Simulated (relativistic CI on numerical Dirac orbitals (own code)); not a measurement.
Level scheme of Og¹¹³⁺

Calculated at this level of theory: Dirac-Coulomb-Breit CI, KLI orbitals optimised for each configuration, QED by a radiative potential, unscaled Slater integrals (own radial code, finite nucleus).

CI space (outside the closed core 1s2): 2s2.2p, 2s.2p2, 2p3, 2s2.3s, 2s2.3p, 2s2.3d, 2p2.3s, 2s.2p.3s, 2p2.3p, 2s2.4s, 2s2.4p, 2p2.3d, 2s.2p.3p, 2s2.4d, 2s2.4f, 2s.2p.3d. Levels of other configurations are missing.

The lowest level is 2s2.2p 2P°_1/2, with 100 % of that term; Hund's rules for 2s2.2p give 2P° with J = 1/2, in agreement.

```csv
No.,Configuration,Term,J,E (10³ cm⁻¹),%,Next component (%),Lifetime (s),jj configuration (%)
1,2s2.2p,2P°,1/2,0,100,,,2p1/2 (100)
2,2s.2p2,4P,1/2,3380,45,33 2S,4.83e-11,2s 2p1/2^2 (100)
3,2s2.2p,2P°,3/2,125520,97,1 2p3 2P°,1.77e-14,2p3/2 (97)
4,2s.2p2,4P,3/2,127054,89,7 2D,3.54e-14,2s 2p1/2 2p3/2 (100)
5,2s.2p2,2D,5/2,127264,66,34 4P,9.29e-13,2s 2p1/2 2p3/2 (100)
6,2s.2p2,2D,3/2,128670,60,39 2P,4.05e-16,2s 2p1/2 2p3/2 (100)
7,2s.2p2,2P,1/2,128735,67,33 4P,3.94e-16,2s 2p1/2 2p3/2 (100)
8,2p3,2P°,3/2,132038,48,27 2D°,5.52e-16,2p3/2 (97)
9,2s.2p2,4P,5/2,253058,66,34 2D,1.59e-15,2s 2p3/2^2 (100)
10,2s.2p2,2S,1/2,254898,67,22 4P,5.09e-16,2s 2p3/2^2 (100)
11,2s.2p2,2P,3/2,254935,56,33 2D,2.63e-16,2s 2p3/2^2 (100)
12,2p3,4S°,3/2,256572,56,44 2D°,2.66e-16,2p1/2 2p3/2^2 (100)
13,2p3,2D°,5/2,256617,100,,2.70e-16,2p1/2 2p3/2^2 (100)
14,2p3,2P°,1/2,257693,100,,2.59e-16,2p1/2 2p3/2^2 (100)
15,2s2.3s,2S,1/2,295433,95,2 2p2.3s 4P,2.87e-16,3s (95)
16,2s2.3p,2P°,1/2,296298,84,8 2s.2p.3s 2P°,1.98e-15,3p1/2 (84)
17,2s.2p.3s,4P°,1/2,296873,85,10 2P°,3.01e-16,2s 2p1/2 3s (96)
18,2s.2p.3s,4P°,3/2,297040,56,44 2P°,2.74e-16,2s 2p1/2 3s (100)
19,2s.2p.3p,4D,1/2,297473,73,22 2P,5.04e-16,2s 2p1/2 3p1/2 (100)
20,2s.2p.3p,4D,3/2,297613,37,37 2D,1.80e-16,2s 2p1/2 3p1/2 (100)
21,2s.2p.3s,2P°,1/2,297954,92,8 2s2.3p 2P°,3.25e-16,2s 2p1/2 3s (92)
22,2s.2p.3p,4P,1/2,298951,43,32 2S,2.59e-16,2s 2p1/2 3p1/2 (97)
23,2p2.3s,4P,1/2,301039,42,31 2S,3.30e-16,2p1/2^2 3s (94)
24,2p2.3p,2P°,1/2,301466,46,35 4D°,1.23e-16,2p1/2^2 3p1/2 (95)
25,2s2.3p,2P°,3/2,333457,96,2 2p2.3p 2P°,2.05e-15,3p3/2 (96)
26,2s2.3d,2D,3/2,334118,93,2 2p2.3d 2D,6.79e-17,3d3/2 (93)
27,2s.2p.3p,4P,3/2,334852,36,24 4D,1.92e-15,2s 2p1/2 3p3/2 (100)
28,2s.2p.3p,2D,5/2,335045,44,40 4D,2.74e-15,2s 2p1/2 3p3/2 (100)
29,2s.2p.3p,2D,3/2,335201,45,26 2P,1.14e-15,2s 2p1/2 3p3/2 (98)
30,2s.2p.3p,2P,1/2,335244,44,29 2S,4.56e-16,2s 2p1/2 3p3/2 (100)
31,2s.2p.3d,4F°,3/2,335429,64,17 2D°,2.18e-16,2s 2p1/2 3d3/2 (100)
32,2s.2p.3d,2F°,5/2,335628,40,34 4F°,4.32e-16,2s 2p1/2 3d3/2 (100)
33,2s.2p.3d,2P°,3/2,335782,29,28 2D°,6.13e-17,2s 2p1/2 3d3/2 (100)
34,2s.2p.3d,4D°,1/2,335854,51,44 2P°,5.54e-17,2s 2p1/2 3d3/2 (100)
35,2p2.3p,2P°,3/2,338736,35,18 4D°,8.08e-16,2p1/2^2 3p3/2 (96)
36,2p2.3d,2D,3/2,339233,42,30 4F,3.53e-16,2p1/2^2 3d3/2 (96)
37,2s2.3d,2D,5/2,341181,96,2 2p2.3d 2D,9.21e-17,3d5/2 (96)
38,2s.2p.3d,4P°,5/2,342467,35,32 4D°,9.17e-17,2s 2p1/2 3d5/2 (100)
39,2s.2p.3d,2F°,7/2,342674,44,34 4F°,9.26e-17,2s 2p1/2 3d5/2 (100)
40,2s.2p.3d,2F°,5/2,342826,45,28 2D°,8.98e-17,2s 2p1/2 3d5/2 (100)
41,2s.2p.3d,2P°,3/2,342886,40,32 2D°,8.91e-17,2s 2p1/2 3d5/2 (100)
42,2p2.3d,2D,5/2,346290,36,17 4D,9.03e-17,2p1/2^2 3d5/2 (96)
43,2p3,2P°,3/2,383575,50,28 2D°,1.76e-16,2p3/2^3 (100)
44,2s2.4s,2S,1/2,392895,100,,4.24e-16,4s (100)
45,2s2.4p,2P°,1/2,393255,100,,7.62e-16,4p1/2 (100)
```

Energies count from the lowest computed level; ° marks odd parity; lifetimes are radiative, by E1, M1, E2, M2 decay to levels of this space only. Filled j subshells are mostly left out of the jj labels.

The mean weight of the leading LS term, summed over parents, in these 45 levels is 63 %, and that of the leading jj configuration (from the same eigenvectors) 98 %, so jj coupling describes them better and the LS labels are nominal.

At this charge energies of transitions that change n are usually good to better than 1 %, and those within a shell (Δn = 0) to a few per cent.

LS names give the leading component of a level, which can be under half, so a name can repeat, a term be missing and a line seem to break the LS rules.

Run time: the calculation behind this took 0.99 s of wall time on one thread (processor not recorded).
